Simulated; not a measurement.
Reactions of CH5PSe, SMILES `C[Se]P`.

Program: an electronic-structure code. Geometries: PBE0-D4/def2-TZVP. ΔE: electronic, gas phase. CBS: MP2 limit from def2 TZ/QZ plus the TZ coupled-cluster correction, frozen cores. This one scheme is used for every species. Functionals use def2-TZVPP. Elements past krypton have def2 core potentials. For Se, Ta, W outer-core shells are correlated without core-valence functions, which leaves a few kJ/mol of doubt a bond. Scalar relativity is left out up to krypton. One conformer a species, not always the lowest.

```csv
reaction,ωB97M-V (eV),r2SCAN-D4 (eV)
`C[Se]P` + CH₃SH → `CSP` + `C[SeH]`,0.11,0.11
`C[Se]P` + `OBO` → `C[Se]B(O)O` + PH₃,-0.33,-0.35
`C[Se]P` + `[AlH3]` → `C[Se][AlH2]` + PH₃,-1.09,-1.13
`C[Se]P` + `[OH][AlH2]` → `[AlH2][O]P` + `C[SeH]`,0.29,0.37
`C[Se]P` + `C[SiH2]O` → `C[SiH2]OP` + `C[SeH]`,0.29,0.38
`C[Se]P` + `[NH2][W]([OH])(=[S])=[S]` → `C[O][W]([NH2])(=[S])=[S]` + `P[SeH]`,0.41,0.40
`C[Se]P` + `C=NC` → `C/N=C\[Se]C` + PH₃,0.35,0.24
`C[Se]P` + `N[SiH3]` → `[SiH3]NP` + `C[SeH]`,0.35,0.44
`C[Se]P` + PH₃ → `PP` + `C[SeH]`,0.22,0.21
`C[Se]P` + `[NH]=[Ta]([NH2])([NH2])[NH2]` → `C[N]=[Ta]([NH2])([NH2])[NH2]` + `P[SeH]`,0.19,0.16
```

Give the CCSD(T)/CBS values in the same order. (Best estimate.)

The program gave: 0.13, -0.33, -1.12, 0.35, 0.35, 0.44, 0.33, 0.40, 0.22, 0.19 eV.

Largest T1 diagnostic: 0.022, for `[NH2][W]([OH])(=[S])=[S]`.

Wall times of runs on species here: PBE0-D4/def2-TZVP vibrational analysis (18 runs), 6 s to 3.5 min each. They ran on 2 to 8 threads of various AMD EPYC, Arm Neoverse and Intel Xeon processors (where recorded), plus one NVIDIA H100 GPU for one of the runs. Some shared hosts and GPUs; development build.
